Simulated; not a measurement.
A set of 12 reactions (isomerisation), with CCSD(T)/CBS values in kJ/mol:

| reaction | ΔE |
| --- | --- |
| `[SiH3]B1C[SiH2]1` → `B1C[SiH2][SiH2]1` | -100.8 |
| `[CH3][Al]1[CH2]O[SiH2]1` → `[CH2]1OC[SiH2][AlH]1` | 133.6 |
| `ClC[SiH2][SbH2]` → `C[SiH](Cl)[SbH2]` | -176.7 |
| `C[Si](O)(O)[SiH3]` → `C[SiH2][SiH](O)O` | 10.8 |
| `NC1[SiH2][SiH2]1` → `N[SiH]1C[SiH2]1` | -137.8 |
| `CO[SiH](O)F` → `OC[SiH](O)F` | 130.4 |
| `O=C1CBO1` → `B1OC=CO1` | -101.5 |
| `C=CC1(C)CO1` → `C=C1OC1(C)C` | -0.8 |
| `BCC#CF` → `C=C1BC1F` | -27.4 |
| `OB/C=N/CS` → `C=C(N)SBO` | -117.4 |
| `CB(O)C=O` → `BC(=O)CO` | 249.3 |
| `CCCC(O)CCC` → `CC(C)OC(C)(C)C` | 8.1 |

Gas-phase electronic energies from the program, PBE0-D4/def2-TZVP geometries. CBS: MP2 limit from def2 TZ/QZ plus the TZ coupled-cluster correction, frozen cores. Functionals use def2-TZVPP. B3LYP here is the variant with VWN-RPA as its local correlation; programs differ in this. def2 core potentials past Kr. For Sb outer-core shells are correlated without core-valence functions, which leaves a few kJ/mol of doubt a bond. One conformer a species, not always the lowest. Close contacts that the SMILES don't draw, and that count in the energies: O···B 1.73 Å in `BC(=O)CO`.

Problem. Give the mean, mean absolute and largest difference (level minus CCSD(T)/CBS, kJ/mol) for: PBE-D4, PBE0-D4, B3LYP-D4, ωB97X-V, r2SCAN, B3LYP, MP2/def2-TZVPP, SCS-MP2/def2-TZVPP, CCSD/def2-TZVPP, CCSD(T)/def2-TZVPP, MP2/def2-QZVPP, HF/CBS(def2), MP2/CBS(def2), CCSD/CBS(def2). (Best estimate.)

Solution. The program gave:
```
             level  mean  mean absolute  largest
            PBE-D4  -5.9           11.1    -24.5
           PBE0-D4  -5.0            8.1    -17.2
          B3LYP-D4  -1.0            3.4     -9.4
           ωB97X-V  -1.4            5.0     13.0
            r2SCAN  -5.4            7.2    -21.6
             B3LYP   1.5            4.2    -10.7
    MP2/def2-TZVPP   0.2            4.2      8.7
SCS-MP2/def2-TZVPP   3.3            4.1     14.4
   CCSD/def2-TZVPP   2.5            2.7      9.3
CCSD(T)/def2-TZVPP   0.9            2.2      4.5
    MP2/def2-QZVPP  -0.2            4.6     -9.1
      HF/CBS(def2)   9.5           11.5     28.4
     MP2/CBS(def2)  -0.6            4.9    -11.4
    CCSD/CBS(def2)   1.6            2.2      5.6
```

The largest T1 diagnostic in the set is 0.016, for `O=C1CBO1` (customary mark 0.02).

CCSD(T)/CBS is a level of theory with its own doubt, and the functionals carry their triple-zeta basis error, so these figures describe this set and don't rank the functionals.

Wall times of runs on species here (8 to 24 atoms): PBE-D4/def2-TZVPP single point (24 runs), 1.2 to 5 s each on 2 to 4 threads, plus one NVIDIA H100 GPU for 4 of the runs; B3LYP-D4/def2-TZVPP single point (24 runs), 1.7 to 12 s each on 2 to 4 threads, plus one NVIDIA H100 GPU for 4 of the runs; PBE0-D4/def2-TZVP relaxation (24 runs), 17 to 61 s each on 2 to 4 threads, plus one NVIDIA H100 GPU for 4 of the runs; CCSD(T)/def2-TZVPP single point (24 runs), 2.7 s to 21 min each on 2 to 4 threads, plus one NVIDIA H100 GPU for 4 of the runs. They ran on various AMD EPYC, Arm Neoverse and Intel Xeon processors (where recorded). Some hosts and some GPUs were shared, and the program was a development build.
